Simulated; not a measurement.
Cu, 29 electrons, occupied as [Ar] 3d10 4s1.

Calculated with a radial shooting solver on a logarithmic mesh with Libxc functionals: non-relativistic Kohn-Sham, exchange-only PBE, spin-polarised, spherical densities, point nucleus; open shells are filled with parallel spins first.

Energy parts (hartree):
| part | energy |
|---|---|
| total | -1638.95901 |
| kinetic | 1638.95901 |
| electron-nucleus | -3925.51460 |
| Hartree | 713.13852 |
| exchange | -65.54195 |

Orbitals (lengths in bohr, moments of r in powers of bohr; r(90%) holds 90 % of the orbital's charge):
orbital  occ.  eigenvalue (hartree)  r(90%)       <r^4>
1s up       1             -321.4385  0.0942  0.00003583
1s down     1             -321.4375  0.0942  0.00003583
2s down     1             -38.18946   0.369    0.007811
2s up       1             -38.18722   0.369    0.007810
2p down     3             -33.48042   0.339    0.005640
2p up       3             -33.47897   0.339    0.005639
3s down     1              -4.04277    1.08      0.5966
3s up       1              -4.03978    1.09      0.5995
3p down     3              -2.57979    1.17      0.8098
3p up       3              -2.57754    1.17      0.8188
3d up       5              -0.16299    1.97       11.53
4s up       1              -0.16218    4.78       227.0
3d down     5              -0.15705    1.87       9.027
4s down     0              -0.12092    4.94       261.4

The highest occupied level is 3d down at -4.273 eV. Spin moment in Bohr magnetons: 1. The density falls to 0.001 e/bohr^3 at r = 4.15 bohr.

Time and hardware: the run behind this needed 0.25 s of wall time on one thread (processor not recorded).
